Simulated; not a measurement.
The same ligand exchange along the group Al, Ga, In.

Calculated with an electronic-structure code (gas phase, PBE0-D4/def2-TZVP geometries, no zero-point term in ΔE). CCSD(T)/CBS is the MP2 limit (def2-TZVPP, def2-QZVPP) plus CCSD(T) − MP2 in def2-TZVPP, frozen cores. This one scheme is used for every species. DFT in def2-TZVPP. B3LYP here is the variant with VWN-RPA as its local correlation; programs differ in this. def2 core potentials past Kr. For Br, Ga, In outer-core shells are correlated without core-valence functions, which leaves a few kJ/mol of doubt a bond. Scalar relativity is left out up to krypton. One conformer a species, not always the lowest.

```
                                                  reaction  ωB97M-V (kcal/mol)  HF/CBS(def2) (kcal/mol)  B3LYP-D4 (kcal/mol)  MP2/CBS(def2) (kcal/mol)  CCSD(T)/CBS(def2) (kcal/mol)
`[NH2][Al]([OH])[Br]` + CH₃OH → `C[O][Al]([OH])[Br]` + NH₃               -10.5                    -10.9                -11.2                     -10.7                         -10.5
`[NH2][Ga]([OH])[Br]` + CH₃OH → `C[O][Ga]([OH])[Br]` + NH₃                -4.1                     -3.6                 -5.1                      -3.9                          -3.9
`[NH2][In]([OH])[Br]` + CH₃OH → `C[O][In]([OH])[Br]` + NH₃                -1.4                     -1.2                 -2.2                      -1.8                          -2.0
```

Largest T1 diagnostic: 0.015, for `C[O][In]([OH])[Br]`.

Wall-clock times of runs on species here (4 to 9 atoms): PBE0-D4/def2-TZVPP single point (8 runs), 0.46 to 11 s each on 2 to 4 threads; PBE0-D4/def2-TZVP vibrational analysis (7 runs), 7.5 s to 9.2 min each on 2 to 4 threads, plus one NVIDIA H100 GPU for 2 of the runs. They ran on various AMD EPYC and Intel Xeon processors (where recorded). Some hosts and some GPUs were shared, and the program was a development build.
